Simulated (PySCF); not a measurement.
C₂H₇AlO₂ (SMILES CC[O][AlH][OH]), singlet, geometry from GFN2-xTB (such geometries of metal compounds can be far from the true shape), with bond 10-7 at 1.8 times its length.

The PySCF input:
```python
from pyscf import gto, scf, mcscf, mrpt
import numpy

mol = gto.M(
    atom='''
Al    0.31749978   -0.25262568    1.15443645
H     0.62242307   -1.70768518    1.31745954
O     0.55390032    0.67666962    2.48672999
H     0.69302469    1.21050334    3.25542679
O    -0.21956599    0.22685603   -0.32803958
C    -0.62972894    0.42671272   -1.64753553
C    -0.30511129   -0.78275227   -2.51558982
H    -1.71152904    0.61049307   -1.65780446
H    -0.12506718    1.31567383   -2.04645916
H    -1.20599154   -2.36808753   -1.80427583
H    -0.63368828   -0.61013580   -3.53731377
H     0.76730671   -0.96318916   -2.50933872
''',
    basis='sto-3g',
    verbose=4,
)

mf = scf.RHF(mol)
mf.kernel()
mc = mcscf.CASCI(mf, 5, 4)
mc.fix_spin_(ss=0.0)
mc.kernel()
occ = numpy.linalg.eigvalsh(mc.fcisolver.make_rdm1(mc.ci, mc.ncas, mc.nelecas))[::-1]
ss = mc.fcisolver.spin_square(mc.ci, mc.ncas, mc.nelecas)[0]
print('natural occupations', occ.round(4), ' <S^2>', round(ss, 4))
e2 = mrpt.NEVPT(mc).kernel()
print('E(NEVPT2) = %.10f' % (mc.e_tot + e2))
```

Problem. What SCF-reference dipole moment does CASCI(4,5)+NEVPT2/STO-3G (PySCF) give?

Solution. 1.28 D

Problem. What number of basis functions does CASCI(4,5)+NEVPT2/STO-3G give?

Solution. 36

Problem. What SCF-reference HOMO-LUMO gap does CASCI(4,5)+NEVPT2/STO-3G give?

Solution. 13.42 eV

Problem. What is the computed natural occupations of the active orbitals (CASCI(4,5)+NEVPT2/STO-3G)?

Solution. 2.00, 1.99, 0.01, 0.00, 0.00. The active orbitals are the frontier RHF orbitals, not optimised, and the occupied ones are largely oxygen lone pairs. So these occupations don't measure the static correlation of the stretched C–H bond.
